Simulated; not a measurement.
Compare A (`C=CB(C)Cl`) with its isomer B (`B/C=C/CCl`).

Isolated molecules relaxed with PBE0-D4/def2-TZVP; ΔE leaves out vibrations. CCSD(T)/CBS is the MP2 limit (def2-TZVPP, def2-QZVPP) plus CCSD(T) − MP2 in def2-TZVPP, frozen cores. Functionals use def2-TZVPP. B3LYP here is the variant with VWN-RPA as its local correlation; programs differ in this. Each species was taken in one conformer, which may not be the lowest.

A:

```xyz
11

C    -0.324    2.095   -0.164
C    -0.590    0.794   -0.036
B     0.481   -0.319    0.037
C     0.135   -1.831    0.170
Cl    2.190    0.132   -0.086
H     0.700    2.451   -0.229
H    -1.106    2.846   -0.207
H    -1.636    0.495    0.028
H    -0.859   -2.005    0.590
H     0.131   -2.263   -0.841
H     0.878   -2.394    0.738
```

B:

```xyz
11

B    -0.290   -1.242    1.754
C    -0.035   -0.006    0.885
C    -0.054   -0.098   -0.453
C     0.135    1.043   -1.382
Cl    1.477    0.703   -2.514
H    -0.469   -2.297    1.217
H    -0.317   -1.177    2.948
H     0.156    0.975    1.319
H    -0.228   -1.064   -0.922
H     0.376    1.964   -0.853
H    -0.751    1.199   -1.999
```

(1) Which isomer does CCSD(T)/CBS put lower? Give the gap. (Estimate.)

(2) Give E(B) − E(A) in kcal/mol with MP2/def2-TZVPP, r2SCAN-D4, B3LYP, CCSD/def2-TZVPP, PBE-D4, B2PLYP, PBE0-D4. (Estimate.)

(3) Does the order hold for the free energy at 298.15 K (harmonic terms from PBE0-D4)? (An estimate is asked.)

Largest T1 diagnostic: 0.011.

## Answers

(1) The calculation gave: A, by 47.8 kcal/mol.

(2) The program gave: MP2/def2-TZVPP 48.8, r2SCAN-D4 49.3, B3LYP 46.5, CCSD/def2-TZVPP 47.7, PBE-D4 47.7, B2PLYP 47.3, PBE0-D4 48.2. None reverses the order clearly.

(3) The program gave: Yes: G(B) − G(A) = +47.5 kcal/mol, for one conformer each. Modes under 60 cm⁻¹, often nearly free rotors, make the harmonic entropy too high.

From BLYP to BHLYP (50 % exact exchange), in def2-TZVPP and without D4, E(B) − E(A) moves by +1.2 kcal/mol. At CCSD(T), def2-SVP lies +3.1 kcal/mol from the extrapolated value and def2-TZVPP +0.1 kcal/mol.

Wall times of runs on species here (11 atoms): PBE-D4/def2-TZVPP single point (2 runs), 1.8 to 2.1 s each; PBE0-D4/def2-TZVPP single point (2 runs), 2.1 to 2.3 s each; CCSD(T)/def2-SVP single point (2 runs), 3.2 to 4.6 s each; MP2/def2-QZVPP single point (2 runs), 16 to 28 s each; CCSD(T)/def2-TZVPP single point (2 runs), 92 s to 1.8 min each; PBE0-D4/def2-TZVP vibrational analysis (2 runs), 1.8 to 2 min each. They ran on 4 threads of Arm Neoverse V2. The hosts were shared, so the times are rough. The program was a development build.
